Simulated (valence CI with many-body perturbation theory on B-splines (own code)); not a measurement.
Level structure of Lv33+

Method: configuration interaction combined with many-body perturbation theory (CI+MBPT): five valence electrons over a frozen Dirac-Fock core [Xe] 4f14 5d10, a basis of 7 s, 7 p, 7 d, 7 f, 4 g, 2 h functions for each j, with the one-electron correlation potential Σ1, the two-electron term Σ2, the three-electron term Σ3, Breit, model QED; selected CI, second order for the rest, scaled by the run's own slope (own B-spline code, finite nucleus).

The last digits are not significant, and no measured levels were compared; by estimate large intervals hold to a few tenths of a per cent, small ones and those within an open d or f shell to about a per cent. Core correlation moves these levels by up to 19000 cm⁻¹, and in measured spectra 5 to 20 % of such shifts remained as error; rates that hang on mixing are uncertain with them. Among the levels kept, up to 350 cm⁻¹ of a level comes from second order outside the variational space, and about a tenth of that is noise between levels of different J, which matters for small intervals. The start configuration was taken from a lighter ion of the sequence.

Levels 1 to 45 of 54, with energies above the lowest level, (5f5/2^5) J=5/2. "Leading %" is the weight of the configuration and term that name the level; weights of strongly mixed levels are sums over their largest components and can fall short. In the jj column 3d3/2^4 stands for four electrons in 3d with j = 3/2. Lifetimes count E1, E2, E3, M1 and M2 decay at the calculated energies, and are blank where another channel may lead or the interval is too uncertain; long ones can be off by a factor of two.

```
No.  Configuration  Term     J  E (eV)  Leading %       g  Lifetime  Second component               Leading jj
  1            5f5   4G°   5/2   0.000         35   0.750                21 % 5f5 2F°           5f5/2^5 (95 %)
  2            5f5   6H°   7/2   8.669         41   0.974   73.6 μs      37 % 5f5 4G°     5f5/2^4 5f7/2 (96 %)
  3            5f5   6H°   5/2   9.340         31   0.916   86.0 μs      15 % 5f5 4D°     5f5/2^4 5f7/2 (93 %)
  4            5f5   4F°   3/2   9.777         37   0.845    143 μs      32 % 5f5 6F°     5f5/2^4 5f7/2 (97 %)
  5            5f5   6F°   1/2  10.738         38  -0.082   36.0 ms      35 % 5f5 4D°     5f5/2^4 5f7/2 (92 %)
  6         5f4 6s    6I   7/2  11.365         46   0.609    338 μs    37 % 5f4 6s 4H        5f5/2^4 6s (91 %)
  7            5f5   2L°  15/2  11.530         29   0.992                22 % 5f5 2K°     5f5/2^4 5f7/2 (98 %)
  8            5f5   6H°   9/2  11.588         24   1.007   2.90 ms      20 % 5f5 2H°     5f5/2^4 5f7/2 (89 %)
  9            5f5   4I°  11/2  12.343         21   1.003    240 ms      18 % 5f5 2I°     5f5/2^4 5f7/2 (93 %)
 10            5f5   2K°  13/2  12.765         21   0.994    103 ms      21 % 5f5 4L°     5f5/2^4 5f7/2 (92 %)
 11         5f4 6s    4H   9/2  13.180         22   0.942   6.45 ms    21 % 5f4 6s 6I        5f5/2^4 6s (92 %)
 12            5f5   6F°   7/2  13.236         19   1.079    738 μs      17 % 5f5 2G°     5f5/2^4 5f7/2 (83 %)
 13            5f5   2G°   9/2  14.551         17   1.085   2.37 ms      17 % 5f5 4G°     5f5/2^4 5f7/2 (85 %)
 14         5f4 6s    4F   3/2  14.653         43   0.583   6.69 μs    17 % 5f4 6s 6G        5f5/2^4 6s (96 %)
 15         5f4 6s    4F   5/2  15.333         23   1.142   10.2 μs    16 % 5f4 6s 4D        5f5/2^4 6s (95 %)
 16            5f5   4P°   5/2  15.336         18   1.256    457 μs      17 % 5f5 2D°     5f5/2^4 5f7/2 (87 %)
 17            5f5   4G°  11/2  16.070         23   1.107   5.71 ms      23 % 5f5 2H°     5f5/2^4 5f7/2 (85 %)
 18            5f5   4P°   3/2  16.454         27   1.513   2.51 ms      19 % 5f5 2P°     5f5/2^4 5f7/2 (93 %)
 19            5f5   6H°   9/2  19.275         35   1.028   37.1 μs      18 % 5f5 4I°   5f5/2^3 5f7/2^2 (90 %)
 20            5f5   6F°   5/2  19.651         33   0.915   33.0 μs      24 % 5f5 2F°   5f5/2^3 5f7/2^2 (94 %)
 21            5f5   4F°   3/2  20.355         48   0.756   50.5 μs      32 % 5f5 6F°   5f5/2^3 5f7/2^2 (95 %)
 22            5f5   4M°  15/2  20.457         35   1.062   83.5 μs      31 % 5f5 4I°   5f5/2^3 5f7/2^2 (97 %)
 23            5f5   6H°  11/2  20.458         41   1.044   74.9 μs      26 % 5f5 4K°   5f5/2^3 5f7/2^2 (87 %)
 24            5f5   2G°   7/2  20.494         21   1.049   46.4 μs      21 % 5f5 6F°   5f5/2^3 5f7/2^2 (85 %)
 25            5f5   2P°   1/2  20.667         52   0.219   49.9 μs      42 % 5f5 6F°   5f5/2^3 5f7/2^2 (92 %)
 26            5f5   4L°  13/2  20.923         32   1.053   91.4 μs      31 % 5f5 6H°   5f5/2^3 5f7/2^2 (91 %)
 27         5f4 6s    4P   1/2  20.981         46   2.406    737 μs    26 % 5f4 6s 6D        5f5/2^4 6s (92 %)
 28         5f4 6s    6I  11/2  21.088         57   1.044   61.1 μs    19 % 5f4 6s 4H  5f5/2^3 5f7/2 6s (92 %)
 29         5f4 6s    6I   9/2  21.135         54   0.919   30.9 μs    12 % 5f4 6s 2H  5f5/2^3 5f7/2 6s (87 %)
 30            5f5   4D°   7/2  21.313         27   1.270    317 μs      18 % 5f5 6P°     5f5/2^4 5f7/2 (76 %)
 31            5f5   4M°  17/2  21.455         53   1.020    108 μs      20 % 5f5 4L°   5f5/2^3 5f7/2^2 (99 %)
 32            5f5   2D°   5/2  21.834         16   1.155   45.3 μs      16 % 5f5 4P°   5f5/2^3 5f7/2^2 (85 %)
 33            5f5   4G°   7/2  22.086         36   1.001   83.2 μs      14 % 5f5 4H°   5f5/2^3 5f7/2^2 (88 %)
 34         5f4 6s    6F   1/2  22.147         65  -0.372   71.4 μs    31 % 5f4 6s 4D  5f5/2^3 5f7/2 6s (96 %)
 35            5f5   6F°   9/2  22.283         30   1.089   64.0 μs      22 % 5f5 4I°   5f5/2^3 5f7/2^2 (83 %)
 36         5f4 6s    4G   7/2  22.405         26   0.924   19.2 μs    26 % 5f4 6s 6I  5f5/2^3 5f7/2 6s (90 %)
 37            5f5   4P°   3/2  22.811         36   1.578    111 μs      22 % 5f5 6P°   5f5/2^3 5f7/2^2 (93 %)
 38            5f5   4L°  15/2  22.899         48   1.007    157 μs      22 % 5f5 4K°   5f5/2^3 5f7/2^2 (96 %)
 39            5f5   4H°   9/2  22.908         33   1.031   93.9 μs      24 % 5f5 4G°   5f5/2^3 5f7/2^2 (93 %)
 40         5f4 6s    6F   3/2  22.943         35   0.773   5.14 μs    24 % 5f4 6s 6G  5f5/2^3 5f7/2 6s (96 %)
 41            5f5   2N°  19/2  23.252         36   1.031   22.3 ms      29 % 5f5 4M°   5f5/2^3 5f7/2^2 (95 %)
 42         5f4 6s    6G   5/2  23.328         40   0.896   14.4 μs    27 % 5f4 6s 4G  5f5/2^3 5f7/2 6s (97 %)
 43            5f5   4I°  11/2  23.352         24   1.025    174 μs      23 % 5f5 2H°   5f5/2^3 5f7/2^2 (94 %)
 44         5f4 6s    4K  13/2  23.413         34   1.021   46.7 μs    28 % 5f4 6s 6I  5f5/2^3 5f7/2 6s (90 %)
 45            5f5   2N°  21/2  23.425         46   1.033    43.3 s      33 % 5f5 2O°   5f5/2^3 5f7/2^2 (98 %)
```

Where two levels of one J and parity lie close, their mixing, g and order are uncertain.

The ionisation energy to 5f4 5I_4 of the next ion comes out as 990.52 eV. All 54 levels together are meant to be complete up to 24.439 eV.

Cost: the calculation behind this took 25 min on one thread of Intel Xeon at 2.3 GHz. The host was shared with other jobs, which can slow a run.
